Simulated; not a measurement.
Input (B3LYP-D3(BJ)/def2-TZVP):

Input:
```yaml
crystal:
  periodic: [false, false, false]
  atoms:
    - {symbol: Au, position_ang: [0.05624753, -0.03774447, -1.27123343]}
    - {symbol: Au, position_ang: [-0.07557027, 0.03647630, 1.22043951]}
basis:
  gaussian:
    orbitals: def2-TZVP
hamiltonian:
  xc: b3lyp
  dispersion: d3bj
relax: {f_tol: 0.002, max_steps: 150}
```

Output:

```
Functional definition: B3LYP
integrals: 0.03 GiB planned
814 factors; integrals over basis functions are off by at most 4.1e-4 eV
mean field: 0.26 GiB planned
mean field evaluation 1: about -7388.5922 eV, gradient 3.2e1 eV
mean field evaluation 2: about -7385.6247 eV, gradient 5.4e1 eV
mean field evaluation 4: about -7390.3328 eV, gradient 1.6e-1 eV
mean field evaluation 8: about -7390.3817 eV, gradient 7.4e-3 eV
mean field -7390.38165198 eV, -271.5915163298 hartree, gradient 1.1e-5 eV, S^2 0.000000; 0 other end points of the search recorded, 0 dependent functions left out
the calculation of the forces begins
reference -7390.38184129 eV, -271.5915232867 hartree; 19, 19 occupied and 61, 61 virtual orbitals, 814 factors
relax step   1: F+E_penalty+E_count = -7390.47621473 eV  Δ(F+E_penalty+E_count) = +0.000e0 eV  max|allowed force component| = 6.619e-1 eV/Å  Δτ_max = 0.0000 Å  (27 SCF iters, accepted)
these checks for a lower state are left out or cut short: starts, cluster_reference, orbital_swaps, neighbouring_geometries, increment
integrals: 0.03 GiB planned
814 factors; integrals over basis functions are off by at most 4.3e-4 eV
mean field: 0.26 GiB planned
mean field evaluation 16: about -7390.3326 eV, gradient 1.7e1 eV
mean field -7390.39272892 eV, -271.5919233997 hartree, gradient 1.1e-5 eV, S^2 0.000000; 0 other end points of the search recorded, 0 dependent functions left out
the calculation of the forces begins
reference -7390.39291936 eV, -271.5919303983 hartree; 19, 19 occupied and 61, 61 virtual orbitals, 814 factors
relax step   2: F+E_penalty+E_count = -7390.48689201 eV  Δ(F+E_penalty+E_count) = -1.068e-2 eV  max|allowed force component| = 3.643e-1 eV/Å  Δτ_max = 0.0485 Å  (31 SCF iters, accepted)
these checks for a lower state are left out or cut short: starts, cluster_reference, orbital_swaps, neighbouring_geometries, increment
integrals: 0.03 GiB planned
814 factors; integrals over basis functions are off by at most 4.2e-4 eV
mean field: 0.26 GiB planned
mean field -7390.39991939 eV, -271.5921876445 hartree, gradient 1.3e-5 eV, S^2 0.000000; 0 other end points of the search recorded, 0 dependent functions left out
the calculation of the forces begins
reference -7390.40010944 eV, -271.5921946286 hartree; 19, 19 occupied and 61, 61 virtual orbitals, 814 factors
relax step   3: F+E_penalty+E_count = -7390.49423097 eV  Δ(F+E_penalty+E_count) = -7.339e-3 eV  max|allowed force component| = 5.250e-2 eV/Å  Δτ_max = 0.0172 Å  (31 SCF iters, accepted)
these checks for a lower state are left out or cut short: starts, cluster_reference, orbital_swaps, neighbouring_geometries, increment
integrals: 0.03 GiB planned
814 factors; integrals over basis functions are off by at most 4.2e-4 eV
mean field: 0.26 GiB planned
mean field evaluation 32: about -7390.3557 eV, gradient 9.2e-1 eV
mean field -7390.40003693 eV, -271.5921919643 hartree, gradient 2.0e-5 eV, S^2 0.000000; 0 other end points of the search recorded, 0 dependent functions left out
the calculation of the forces begins
reference -7390.40022692 eV, -271.5921989462 hartree; 19, 19 occupied and 61, 61 virtual orbitals, 814 factors
relax step   4: F+E_penalty+E_count = -7390.49437028 eV  Δ(F+E_penalty+E_count) = -1.393e-4 eV  max|allowed force component| = 9.433e-4 eV/Å  Δτ_max = 0.0026 Å  (32 SCF iters, accepted)
integrals: 0.03 GiB planned
814 factors; integrals over basis functions are off by at most 4.2e-4 eV
mean field: 0.26 GiB planned
mean field -7390.40003693 eV, -271.5921919643 hartree, gradient 2.0e-5 eV, S^2 0.000000; 1 other end points of the search recorded, 0 dependent functions left out
the calculation of the forces begins
reference -7390.40022692 eV, -271.5921989462 hartree; 19, 19 occupied and 61, 61 virtual orbitals, 814 factors
Total energy: -7390.49456027 eV, -271.5956656327 hartree
Atom 0 at     0.057763    -0.038598    -1.299876 Å, force    -0.000050     0.000028     0.000943 eV/Å
Atom 1 at    -0.077086     0.037329     1.249082 Å, force     0.000050    -0.000028    -0.000943 eV/Å
Dipole moment:     0.000000    -0.000000    -0.000000 e Å
```
